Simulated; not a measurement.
A made-up structure of CH$_{3}$F$_{2}$Si (charge -1), closed shell:

```
7
angstrom
C -0.6704 0.9039 -0.1638
Si 0.3589 -0.4672 0.0695
F 1.2490 -0.5699 1.4485
F -0.3196 -1.9573 0.2242
H -0.5188 1.5124 -1.0522
H -0.1101 0.3026 1.1667
H 1.3719 -0.6518 -1.0206
```

It is relaxed with PBE-D4/def2-SVPD and then PBE0-D4/def2-TZVPD. Atoms count as bonded within 1.22 times the sum of their covalent radii (H–H: 0.88 Å). The end point is not checked to be a true minimum.

Problem. Does its bonding change? (A judgement: the text doesn't fix the answer.)

Solution. By the calculation: Yes. Formed: C1–H6; broken: Si2–H6.

Where it ends: The first stage lowers the energy by 4.82 eV in 14 steps. It ends as CH₃F₂Si ([CH2][SiH]([F])[F]), total charge -1:
```xyz
7
angstrom
C -0.4288 0.8188 0.0901
Si 0.5258 -0.6243 0.0817
F 1.5964 -0.8802 1.3037
F -0.2265 -2.0778 0.2419
H -0.3601 1.4832 -0.7679
H -1.1024 1.1425 0.8786
H 1.3564 -0.7894 -1.1558
```

Labels in which every atom is bracketed show which atoms are joined, not bond orders.

For scale, one of the runs: PBE0-D4/def2-TZVPD relaxation, 187 basis functions, launched by `dft run in.yaml --threads 2 --pin off --events-out ev --progress --plain --max-ram 4352MiB`. The run took about 58 s on 2 CPU threads of an Arm Neoverse V2 (shared host).
